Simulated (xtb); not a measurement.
O$_{2}$Zr, charge +1, quartet, at a GFN2-xTB geometry of the parent state (such geometries of metal compounds can be far from the true shape) (the multiplicity is a formal guess).

The xtb input:
```
$ xtb mol.xyz --gfn 2 --chrg 1 --uhf 3 --json

# file mol.xyz
3

Zr    -0.15826003    -0.17493685    -0.22637589
O      1.46587311     0.63453628    -0.33464232
O     -0.67457295     0.24014796     1.46652175
```

Problem. Predict the partial charges in atom order from GFN2-xTB in xtb.

Solution. Zr1 1.20, O2 -0.10, O3 -0.10

Problem. Predict the total energy from GFN2-xTB.

Solution. -8.9190 Eh
